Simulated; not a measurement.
# Which method gave which barrier?

Saddle point of CH₃F₄Si, doublet (SiF₄ ([F][Si]([F])([F])[F]) + CH₃ → SiF₃ ([F][Si]([F])[F]) + CH₃F ([CH3][F]); bonds formed: F1–C6; bonds broken: F1–Si2), PBE0-D4/def2-TZVP structure:

```xyz
9
angstrom
F 0.7901 0.0489 0.0139
Si -0.0487 -1.0914 -1.1504
F 0.0514 -2.1881 -2.3085
F -0.8998 -1.8034 -0.0109
F -0.9776 0.0434 -1.7657
C 0.3161 1.1416 1.1912
H -0.2836 1.8368 0.6190
H -0.2229 0.5047 1.8800
H 1.2750 1.5075 1.5314
```

Basis: def2-TZVPP, with def2-QZVPP for the basis limit; cores frozen in the correlated methods; orbitals are unrestricted. Extrapolation: Hartree–Fock as exp(−7.88 √X), correlation as X^−2.97. Four methods, as single points on the PBE0-D4 structures, gave these electronic barriers from the start structure: 1.951, 2.629, 3.245, 3.916 eV.

**Question.** The methods were, in alphabetical order, HF, MP2, r2SCAN-D4, SPW92. Which gave which? (Judge from chemistry; the calculation decides.)

**Answer.** Computed: SPW92 1.951; r2SCAN-D4 2.629; MP2 3.245; HF 3.916 eV. For comparison, CCSD(T) at an estimated basis limit (MP2 extrapolated from triple and quadruple zeta, plus CCSD(T) − MP2 in triple zeta) gives 3.079 eV.

No T1 diagnostic of these runs exceeds 0.025. ⟨S²⟩ of the unrestricted Hartree–Fock references: 0.75 to 0.77 (a pure state has 0.75).

Radical steps of this kind take place in plasma deposition and etching.

Labels in which every atom is bracketed show which atoms are joined, not bond orders.

For scale, one of the runs: CCSD(T)/def2-TZVPP, 239 basis functions, launched by `dft run in.yaml --threads 4 --pin off --events-out ev --progress --plain --max-ram 46080MiB --backend cuda --devices 0, --max-vram 37GiB`. Hardware: 4 CPU threads of an AMD EPYC 7R13 and a share of one NVIDIA H100, shared host. Wall time 10 s; peak host memory 0.85 GiB.
